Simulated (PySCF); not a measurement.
C4H13N2Si, doublet, geometry from GFN2-xTB. Base run: DF-M062X/def2-SV(P) in PySCF.

PySCF was given this input:
```python
from pyscf import gto, scf, dft

mol = gto.Mole()
mol.atom = '''
    C     1.59635121   -0.89628006    1.04901314
    N     1.34955421   -0.21168926   -0.19897935
    C     2.54469526   -0.06820729   -0.98585908
    Si    0.04597325    0.90647050   -0.35287798
    N    -1.37043076    0.07770352    0.20335648
    C    -1.65611403   -1.28140315   -0.17097325
    C    -2.55023071    0.81235882    0.55666985
    H     0.66868391   -0.98502044    1.60735906
    H     1.99021701   -1.89896573    0.85253814
    H     2.32892833   -0.35968481    1.66599285
    H     2.98035246   -1.05156869   -1.19008411
    H     2.30290174    0.41540871   -1.92887673
    H     3.30394285    0.53569674   -0.47054551
    H     0.12002997    2.10106041    0.50690645
    H    -2.36654545   -1.33077274   -1.00652242
    H    -0.73643631   -1.77970756   -0.46388048
    H    -2.09765971   -1.81662430    0.67684985
    H    -3.05249999    0.32921501    1.40095832
    H    -3.26414747    0.86310987   -0.27614069
    H    -2.28346759    1.82635675    0.84199313
'''
mol.basis = 'def2-sv(p)'
mol.spin = 1
mol.verbose = 4
mol.build()

mf = dft.UKS(mol)
mf.xc = 'm062x'
mf = mf.density_fit(auxbasis='def2-universal-jkfit')
mf.kernel()
```

Variants of this job, named by their change:

```csv
change,ΔE vs base (mEh),SCF cycles,<S^2>,outcome
base,0.000,12,0.753,converged
conv_tol = 1e-4,0.006,6,0.753,converged
init_guess = vsap,0.000,15,0.753,converged
conv_tol = 1e-6,0.000,9,0.753,converged
solver = newton; init_guess = 1e,-,-,-,cut at the time limit
solver = newton,0.000,-,0.753,converged
conv_tol_grad = 1e-3,0.000,12,0.753,converged
conv_tol = 1e-7,0.000,10,0.753,converged
init_guess = 1e,0.000,21,0.753,converged
conv_tol = 1e-12,0.000,15,0.753,converged
init_guess = huckel,0.000,12,0.753,converged
init_guess = sap,0.000,15,0.753,converged
```

Open shells are given as the SCF converged; they aren't shown to be the lowest states, and a large step between rows can be another state.
